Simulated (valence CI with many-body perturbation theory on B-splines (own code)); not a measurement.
# Mc66+: E2, M1 decay

Calculated by configuration interaction combined with many-body perturbation theory (CI+MBPT): three valence electrons over a frozen Dirac-Fock core [Kr] 4d10, a basis of 7 s, 7 p, 7 d, 7 f, 4 g, 2 h functions for each j, with the one-electron correlation potential Σ1, the two-electron term Σ2, the three-electron term Σ3, Breit, model QED; selected CI, second order for the rest, scaled by the run's own slope (own B-spline code, finite nucleus).

The last digits are not significant, and no measured levels were compared; by estimate large intervals hold to a few tenths of a per cent, small ones and those within an open d or f shell to about a per cent. The list stops below the first excitations out of the core. Only levels of the ground parity were solved; by the run's estimate the other parity begins above the list, which can be wrong where configurations are misplaced. The start configuration was taken from a lighter ion of the sequence.

Lines 51 to 100 of 120 in falling wavelength, among levels below 2783500 cm⁻¹, chosen from the decays that carry over 1 % of a level's rate. Wavelengths and rates use the calculated energies. Electric multipoles are in the length gauge, E1 and E2 with the static RPA response of the core. S is in atomic units (e²a₀⁴ for E2 and M2, e²a₀⁶ for E3), for M1 in squared Bohr magnetons. Weak lines are less certain than strong ones. Lines between different terms over intervals too small for the method are left out, as are lines whose strength nearly cancels. The highest levels of a list are the least certain.

Levels are named by their leading jj configuration (3d3/2^4 stands for four electrons in 3d with j = 3/2), which in mixed levels can hold well under half, so a name can repeat and another be missing. Letters in brackets count levels of one name in rising energy.

```tsv
λ vac (nm)	Upper	Lower	Type	A (s⁻¹)	S (a.u.)
24.39	(4f5/2 4f7/2^2) J=7/2 [a]	(4f5/2^2 4f7/2) J=7/2 [a]	M1	4.58e+05	1.97e+00
24.37	(4f5/2 4f7/2^2) J=15/2	(4f5/2^2 4f7/2) J=13/2	M1	6.35e+05	5.45e+00
24.30	(4f5/2 4f7/2^2) J=11/2 [a]	(4f5/2^2 4f7/2) J=13/2	M1	8.11e+04	5.18e-01
24.20	(4f5/2 4f7/2^2) J=7/2 [a]	(4f5/2^2 4f7/2) J=5/2 [a]	M1	1.36e+06	5.70e+00
23.85	(4f5/2 4f7/2^2) J=7/2 [b]	(4f5/2^2 4f7/2) J=9/2 [b]	M1	2.16e+04	8.71e-02
23.81	(4f7/2^3) J=11/2	(4f5/2 4f7/2^2) J=9/2 [b]	M1	9.28e+05	5.57e+00
23.67	(4f5/2 4f7/2^2) J=3/2 [a]	(4f5/2^2 4f7/2) J=3/2 [a]	M1	1.63e+06	3.21e+00
23.48	(4f5/2 4f7/2^2) J=3/2 [a]	(4f5/2^2 4f7/2) J=5/2 [a]	M1	2.32e+05	4.45e-01
23.41	(4f7/2^3) J=3/2	(4f5/2 4f7/2^2) J=5/2 [a]	M1	9.06e+05	1.72e+00
23.38	(4f5/2 4f7/2^2) J=13/2 [a]	(4f5/2^2 4f7/2) J=11/2 [a]	M1	2.40e+06	1.59e+01
23.29	(4f7/2^3) J=9/2	(4f5/2 4f7/2^2) J=7/2 [a]	M1	1.13e+06	5.30e+00
23.20	(4f5/2 4f7/2^2) J=3/2 [b]	(4f5/2^2 4f7/2) J=3/2 [b]	M1	5.03e+05	9.32e-01
23.17	(4f5/2 4f7/2^2) J=3/2 [b]	(4f5/2^2 4f7/2) J=1/2	M1	1.06e+06	1.95e+00
23.13	(4f5/2 4f7/2^2) J=3/2 [b]	(4f5/2^2 4f7/2) J=5/2 [b]	M1	3.13e+05	5.75e-01
23.11	(4f5/2 4f7/2^2) J=9/2 [a]	(4f5/2^2 4f7/2) J=9/2 [a]	M1	1.44e+06	6.60e+00
23.08	(4f7/2^3) J=9/2	(4f5/2 4f7/2^2) J=11/2 [a]	M1	3.11e+05	1.42e+00
22.78	(4f5/2^2 4f7/2) J=9/2 [a]	(4f5/2^3) J=9/2	M1	9.82e+05	4.30e+00
22.60	(4f5/2 4f7/2^2) J=13/2 [b]	(4f5/2^2 4f7/2) J=15/2	M1	9.50e+04	5.69e-01
22.48	(4f5/2 4f7/2^2) J=5/2 [b]	(4f5/2^2 4f7/2) J=3/2 [b]	M1	4.78e+05	1.21e+00
22.47	(4f5/2 4f7/2^2) J=11/2 [a]	(4f5/2^2 4f7/2) J=9/2 [a]	M1	7.93e+05	4.00e+00
22.44	(4f7/2^3) J=9/2	(4f5/2 4f7/2^2) J=9/2 [a]	M1	1.10e+06	4.59e+00
22.41	(4f5/2 4f7/2^2) J=5/2 [b]	(4f5/2^2 4f7/2) J=5/2 [b]	M1	1.05e+06	2.63e+00
22.30	(4f5/2 4f7/2^2) J=9/2 [b]	(4f5/2^2 4f7/2) J=7/2 [a]	M1	1.71e+05	7.02e-01
22.29	(4f5/2 4f7/2^2) J=5/2 [a]	(4f5/2^2 4f7/2) J=3/2 [a]	M1	4.23e+05	1.04e+00
22.28	(4f5/2 4f7/2^2) J=7/2 [a]	(4f5/2^2 4f7/2) J=9/2 [a]	M1	3.96e+04	1.30e-01
22.27	(4f5/2 4f7/2^2) J=5/2 [a]	(4f5/2^2 4f7/2) J=7/2 [a]	M1	3.49e+05	8.57e-01
22.22	(4f7/2^3) J=15/2	(4f5/2 4f7/2^2) J=13/2 [a]	M1	1.86e+06	1.21e+01
22.15	(4f5/2 4f7/2^2) J=17/2	(4f5/2^2 4f7/2) J=15/2	M1	6.40e+05	4.64e+00
22.11	(4f5/2 4f7/2^2) J=5/2 [a]	(4f5/2^2 4f7/2) J=5/2 [a]	M1	1.50e+05	3.60e-01
22.05	(4f7/2^3) J=3/2	(4f5/2 4f7/2^2) J=3/2 [a]	M1	1.46e+06	2.32e+00
21.99	(4f5/2^2 4f7/2) J=5/2 [b]	(4f5/2^3) J=3/2	M1	4.17e+05	9.87e-01
21.98	(4f5/2 4f7/2^2) J=9/2 [c]	(4f5/2^2 4f7/2) J=9/2 [b]	M1	2.92e+05	1.15e+00
21.95	(4f5/2^2 4f7/2) J=1/2	(4f5/2^3) J=3/2	M1	7.51e+05	5.89e-01
21.92	(4f5/2^2 4f7/2) J=3/2 [b]	(4f5/2^3) J=3/2	M1	1.03e+04	1.61e-02
21.83	(4f5/2 4f7/2^2) J=5/2 [c]	(4f5/2^2 4f7/2) J=7/2 [c]	M1	8.54e+05	1.98e+00
21.71	(4f5/2 4f7/2^2) J=7/2 [b]	(4f5/2^2 4f7/2) J=5/2 [b]	M1	1.06e+06	3.22e+00
21.63	(4f7/2^3) J=11/2	(4f5/2 4f7/2^2) J=11/2 [a]	M1	4.40e+05	1.98e+00
21.41	(4f5/2 4f7/2^2) J=5/2 [b]	(4f5/2^2 4f7/2) J=7/2 [b]	M1	4.27e+05	9.33e-01
21.26	(4f5/2 4f7/2^2) J=1/2	(4f5/2^2 4f7/2) J=3/2 [a]	M1	7.83e+04	5.58e-02
21.16	(4f5/2^2 4f7/2) J=13/2	(4f5/2^3) J=9/2	E2	1.23e+02	6.50e-04
21.07	(4f7/2^3) J=11/2	(4f5/2 4f7/2^2) J=9/2 [a]	M1	5.00e+05	2.08e+00
21.06	(4f5/2 4f7/2^2) J=9/2 [a]	(4f5/2^2 4f7/2) J=11/2 [a]	M1	2.12e+05	7.34e-01
20.96	(4f5/2 4f7/2^2) J=11/2 [b]	(4f5/2^2 4f7/2) J=13/2	M1	1.02e+05	4.18e-01
20.93	(4f5/2^2 4f7/2) J=7/2 [a]	(4f5/2^3) J=9/2	M1	2.41e+05	6.55e-01
20.83	(4f5/2 4f7/2^2) J=13/2 [b]	(4f5/2^2 4f7/2) J=13/2	M1	2.94e+05	1.38e+00
20.77	(4f5/2 4f7/2^2) J=7/2 [b]	(4f5/2^2 4f7/2) J=7/2 [b]	M1	1.48e+05	3.93e-01
20.53	(4f5/2 4f7/2^2) J=11/2 [a]	(4f5/2^2 4f7/2) J=11/2 [a]	M1	2.74e+05	1.06e+00
20.44	(4f5/2 4f7/2^2) J=7/2 [c]	(4f5/2^2 4f7/2) J=9/2 [b]	M1	5.58e+05	1.41e+00
20.27	(4f5/2 4f7/2^2) J=9/2 [c]	(4f5/2^2 4f7/2) J=11/2 [b]	M1	3.60e+05	1.11e+00
20.04	(4f5/2 4f7/2^2) J=3/2 [b]	(4f5/2^2 4f7/2) J=5/2 [a]	M1	3.43e+05	4.09e-01
```

Run time: the calculation behind this needed 37 s (wall time) on one thread of Intel Xeon at 2.3 GHz. The host was shared with other jobs.
